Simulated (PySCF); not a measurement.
A compound of formula C18H18O4 has these computed shifts in ppm, with the number of atoms in brackets (GIAO KT3/pcSseg-1, gas phase, PySCF SCF with an in-house response code, fitting set def2-universal-JFIT, grid level 2, non-relativistic, geometry: GFN2-xTB; 13C, 1H against isolated TMS; 17O against isolated H2O).

1H: 7.44 (1), 7.37 (1), 7.33 (1), 7.32 (1), 7.30 (1), 7.27 (1), 7.26 (1), 7.19 (1), 7.05 (1), 6.93 (1), 6.15 (1), 5.54 (1), 3.91 (3), 1.53 (3)
13C: 140.6 (1), 135.4 (1), 134.9 (1), 133.1 (1), 121.9 (1), 121.8 (1), 121.6 (1), 120.6 (1), 117.6 (1), 117.1 (1), 116.9 (1), 114.3 (1), 110.3 (1), 105.8 (1), 104.4 (1), 85.5 (1), 57.9 (1), 28.4 (1)
17O: 187.8 (1), 137.4 (1), 121.9 (1), 102.0 (1)

(1) Which structure gave them?

Results:

(1) CO[C@H]1O[C@@H](O[C@@H]2O[C@H](C)c3ccccc32)c2ccccc21. Other isomers were not compared.

Time and hardware: the KT3/pcSseg-1 NMR shielding run behind this (40 atoms in its input) needed 75 s on one thread of Arm Neoverse V1, with a peak memory of 0.65 GiB. The host was shared with other jobs, which can slow a run.
